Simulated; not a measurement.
Values are calculated unless marked as measured or tabulated.
Neutral tennessine, 117 electrons, occupied as [Rn] 5f14 6d10 7s2 7p5 (a chosen configuration; the ground configuration is not known). Level of theory: scalar-relativistic Kohn-Sham, r2SCAN, spin-polarised, spherical densities, finite nucleus; open shells are filled with parallel spins first (spin-orbit coupling, left out, can overturn this in heavy ions); meta-GGA in the generalised Kohn-Sham scheme; Fermi nuclear charge, rms radius 6.13 fm (estimated from 0.836 A^(1/3) + 0.57 fm) (a radial shooting solver on a logarithmic mesh with Libxc functionals).

Unscreened Slater integrals over Kohn-Sham orbitals (eV). They are taken over the spin-up orbitals.

integral    value
F0(7p,7p)  8.7037
F2(7p,7p)  4.7045
F0(7p,7s)  10.099
G1(7p,7s)  4.8013
F0(7p,6d)  10.698
F2(7p,6d)  3.6019
G1(7p,6d)  1.4208
G3(7p,6d)  1.1818
F0(7s,7s)  12.983
F0(7s,6d)  14.695
G2(7s,6d)  4.7640
F0(6d,6d)  18.135
F2(6d,6d)  9.7593
F4(6d,6d)  6.6278

Derived for the open shells (J is the average intra-shell exchange parameter used in DFT+U). 7p: J = F2/5 = 0.9409 eV.

Run time: the calculation behind this took 0.45 s (wall time) on one thread (processor not recorded).
